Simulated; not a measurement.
Species: Ac3+. Configuration: [Hg] 6p5 7p1 (not the ground configuration). All-electron calculation, Dirac Kohn-Sham, PBE, spin-unpolarised, spherical densities, point nucleus; open shells are shared between the two j in proportion to 2j + 1. Program: a radial shooting solver on a logarithmic mesh with Libxc functionals.

Spin-orbit splittings of the eigenvalues, e(l+1/2) - e(l-1/2), with zeta = 2 splitting/(2l+1) and mean radii in bohr:

shell  occ.  splitting (eV)  zeta (eV)  <r> j=l-1/2  <r> j=l+1/2
2p        6            3251       2168      0.04832      0.05815
3p        6           742.5      495.0       0.1455       0.1632
3d       10           153.1      61.23       0.1410       0.1463
4p        6           190.2      126.8       0.3365       0.3724
4d       10           35.24      14.10       0.3710       0.3819
4f       14           8.877      2.536       0.3761       0.3816
5p        6           42.70      28.47       0.7476       0.8274
5d       10               ?          ?       0.9426       0.9716
6p        5           7.445      4.964        1.746        1.940
6d        0          0.7655     0.3062        2.581        2.656
7p        1           1.581      1.054        3.874        4.196

Estimate the 5d splitting.

Answer. 6.201 eV (zeta = 2.480 eV).

Run time: the calculation behind this took 0.26 s of wall time on one thread (processor not recorded).
